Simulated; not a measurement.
All-electron atom: the hassium ion Hs4+ in [Xe] 4f14 5d10 5f14 6s1.75 6p6 6d4 7d0.25 (fractional occupations, a model configuration).

Calculated with a radial shooting solver on a logarithmic mesh with Libxc functionals: Dirac Kohn-Sham, PBE, spin-unpolarised, spherical densities, point nucleus; open shells fill j = l - 1/2 first.

Energy parts (hartree):
| part | energy |
|---|---|
| total | -42960.4175 |
| kinetic | 60007.4937 |
| electron-nucleus | -117634.6326 |
| Hartree | 15319.9459 |
| exchange-correlation | -653.2245 |

Orbitals (lengths in bohr, moments of r in powers of bohr; r(90%) holds 90 % of the orbital's charge):
orbital,occ.,eigenvalue (hartree),<1/r>,<r^2>,r(90%),<r>,small-component weight
1s1/2,2,-6414.304,173.9,0.0001581,0.0198,0.01044,1.90e-01
2s1/2,2,-1281.688,45.85,0.002267,0.0692,0.04296,4.63e-02
2p1/2,2,-1240.189,45.51,0.001494,0.0589,0.03382,4.65e-02
2p3/2,4,-914.3289,27.52,0.002648,0.0759,0.04655,3.59e-02
3s1/2,2,-340.6332,16.13,0.01492,0.169,0.1134,1.62e-02
3p1/2,2,-322.1902,15.95,0.01317,0.161,0.1055,1.61e-02
3p3/2,4,-244.0199,11.16,0.01917,0.193,0.1282,1.30e-02
3d3/2,4,-217.5712,11.06,0.01409,0.171,0.1095,1.29e-02
3d5/2,6,-203.6765,10.30,0.01562,0.179,0.1158,1.22e-02
4s1/2,2,-96.21451,6.859,0.06739,0.350,0.2439,6.23e-03
4p1/2,2,-87.61969,6.716,0.06600,0.349,0.2403,6.11e-03
4p3/2,4,-65.68221,5.086,0.09056,0.407,0.2822,4.91e-03
4d3/2,4,-52.96707,4.917,0.08660,0.405,0.2742,4.68e-03
4d5/2,6,-49.30820,4.647,0.09371,0.420,0.2856,4.43e-03
4f5/2,6,-32.58285,4.427,0.08152,0.405,0.2655,4.08e-03
4f7/2,8,-31.52367,4.326,0.08468,0.412,0.2709,3.97e-03
5s1/2,2,-25.07715,3.144,0.2653,0.685,0.4868,2.29e-03
5p1/2,2,-21.39180,3.019,0.2787,0.706,0.4978,2.18e-03
5p3/2,4,-15.31379,2.387,0.3808,0.826,0.5824,1.69e-03
5d3/2,4,-10.13297,2.178,0.4393,0.899,0.6224,1.46e-03
5d5/2,6,-9.26000,2.066,0.4773,0.937,0.6489,1.36e-03
6s1/2,1.75,-5.47609,1.360,1.162,1.44,1.021,6.34e-04
6p1/2,2,-4.24342,1.239,1.363,1.57,1.104,5.40e-04
5f5/2,6,-3.28371,1.654,0.7310,1.21,0.7897,9.16e-04
5f7/2,8,-3.11775,1.610,0.7689,1.24,0.8095,8.78e-04
6p3/2,4,-3.08769,0.9770,1.988,1.90,1.334,3.71e-04
6d3/2,4,-1.72117,0.7496,3.275,2.49,1.702,2.21e-04
6d5/2,0,-1.62182,0.7093,3.611,2.61,1.788,2.00e-04
7d3/2,0.25,-0.73265,0.3244,17.31,5.57,3.943,5.44e-05
7d5/2,0,-0.71126,0.3151,18.39,5.73,4.064,5.22e-05

The highest occupied level is 7d3/2 at -19.936 eV. The configuration is held as typed, so some empty levels lie below it. Summed over all electrons, <r^2> = 50.91 bohr^2, which gives a Langevin (diamagnetic) susceptibility term of -40.3 x 10^-6 cm^3/mol. The density falls to 0.001 e/bohr^3 at r = 3.61 bohr.

Cost: the run behind this took 0.23 s of wall time on one thread (processor not recorded).
